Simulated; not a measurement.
Valence configurations of At. Method: scalar-relativistic Kohn-Sham, r2SCAN, spin-unpolarised, spherical densities, finite nucleus; meta-GGA in the generalised Kohn-Sham scheme; Fermi nuclear charge, rms radius 5.5391 fm; computed with a radial shooting solver on a logarithmic mesh with Libxc functionals. Energies are relative to [Hg] 6p5; eigenvalues in eV.

valence                    E (eV)    e(4f)    e(5d)   e(6p)    e(6s)
[Hg] 6p5                    0.000  -196.60  -40.620  -6.933  -19.959
[Xe] 4f14 5d9 6s2 6p6      35.432  -203.26  -45.173  -7.966  -21.882
[Xe] 4f13 5d10 6s2 6p6     199.82  -218.14  -47.389  -8.020  -22.124
[Xe] 4f13.5 5d9.5 6s2 6p6  116.04  -210.66  -46.280  -7.993  -22.005
[Xe] 4f14 5d10 6s1 6p6     13.135  -198.34  -42.173  -7.583  -20.839

NIST lists [Hg] 6p5 as the ground configuration; this level of theory agrees among the configurations tried. The energies are those of spherical spin-averaged densities, not of single terms.

Run times: 5 timed runs behind this took 0.22 to 0.24 s of wall time each (median 0.22 s), on one thread (processor not recorded).
